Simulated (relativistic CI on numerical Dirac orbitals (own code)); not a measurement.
## Db XXXIV: sensitivity of the levels to the model

Base calculation: Dirac-Coulomb-Breit CI, KLI orbitals optimised for each configuration, QED by a radiative potential, unscaled Slater integrals.

CI space (outside the closed core [Kr] 4d10 4f14): 5s2 5p6 5d4, 5s2 5p6 5d3 5f, 5s2 5p5 5d5, 5s2 5p6 5d3 5g, 5s2 5p6 5d3 6s, 5s2 5p5 5d4 5f, 5s 5p6 5d5, 5s2 5p6 5d2 5f 6s, 5s2 5p6 5d3 6p, 5s2 5p5 5d4 5g, 5s 5p6 5d4 5f, 5s2 5p6 5d2 6s 6p, 5s2 5p6 5d3 6d, 5s2 5p6 5d2 5f 5g, 5s2 5p6 5d3 7s, 5s2 5p6 5d2 6s2, 5s2 5p6 5d 5f 6s2, 5s2 5p6 5d 5g 6s2, 5s2 5p5 5d2 5f 6s2, 5p6 5d6, 5p5 5d7, 5p5 5d6 5f. Double excitations out of closed p, d and f shells are left out; levels of such configurations are missing from the list, as are those of other unlisted configurations, and high levels can miss mixing partners. These lack a partner that the ground configuration has and come out too high: 5s2 5p5 5d4 5g.

Variants: (1) QED terms removed; (2) only the first configuration. Shifts of the energy above 5s2 5p6 5d4 3P_0, in cm⁻¹, for the lowest level and the first level of each name with at least 55 % of one term (blank where a level changes its place among those of its configuration and J or its character, or is not in the variant):

| Level | Base | Δ(1) | Δ(2) |
| --- | --- | --- | --- |
| 5s2 5p6 5d4 3P_0 | 0 | 0 | 0 |
| 5s2 5p6 5d4 5D_1 | 186646 | -412 | +1099 |
| 5s2 5p6 5d4 5D_0 | 397213 | -818 | +1169 |
| 5s2 5p6 5d4 3H_5 | 417817 | -819 | +5354 |
| 5s2 5p6 5d4 3G_5 | 634836 | -1232 | +5102 |
| 5s2 5p6 5d4 1S_0 | 678197 | -1208 | +4417 |
| 5s2 5p6 5d4 3P_1 | 696573 | -1225 | +1696 |
| 5s2 5p6 5d4 1G_4 | 700493 | -1226 | +1950 |

At this charge energies of transitions that change n are usually good to better than 1 %, and those within a shell (Δn = 0) to a few per cent. Terms inside the open d or f shell come out 10 to 20 % too wide with unscaled integrals.

Ionisation energy from the two ground configurations alone: base 1088.18 eV. The NIST ASD value (theoretical) is 1089 eV.

LS names give the leading component of a level, which can be under half, so a name can repeat, a term be missing and a line seem to break the LS rules.

Cost: 3 timed runs behind this needed 0.14 to 20 s of wall time each, on one thread of Intel Xeon Platinum 8488C (Sapphire Rapids). The hosts were shared with other jobs, which can slow a run.
